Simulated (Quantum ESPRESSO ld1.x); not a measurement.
The numbers below are computed, except where a source is named.
Species: Cf XXI. Configuration: [Xe] 4f14 5d10. Code: ld1.x of Quantum ESPRESSO 7.5. Model: scalar-relativistic Kohn-Sham, revPBE, spin-unpolarised, spherical densities, point nucleus.

Unscreened Slater integrals over Kohn-Sham orbitals (hartree).

F0(5d,5d): 1.2515
F2(5d,5d): 0.66749
F4(5d,5d): 0.46035
F0(5d,5p): 1.3137
F2(5d,5p): 0.69576
G1(5d,5p): 0.87382
G3(5d,5p): 0.55617
F0(5d,5s): 1.3696
G2(5d,5s): 0.62023
F0(5d,4f): 1.5683
F2(5d,4f): 0.45448
F4(5d,4f): 0.22661
G1(5d,4f): 0.12845
G3(5d,4f): 0.13749
G5(5d,4f): 0.11608
F0(5p,5p): 1.3902
F2(5p,5p): 0.75111
F0(5p,5s): 1.4609
G1(5p,5s): 0.96042
F0(5p,4f): 1.7060
F2(5p,4f): 0.54507
G2(5p,4f): 0.16412
G4(5p,4f): 0.15327
F0(5s,5s): 1.5498
F0(5s,4f): 1.8632
G3(5s,4f): 0.21549
F0(4f,4f): 2.8941
F2(4f,4f): 1.5072
F4(4f,4f): 0.97690
F6(4f,4f): 0.71254

Time and hardware: the run behind this took 0.82 s of wall time on one thread of Intel Xeon at 2.6 GHz. The host was shared, so the time is rough.
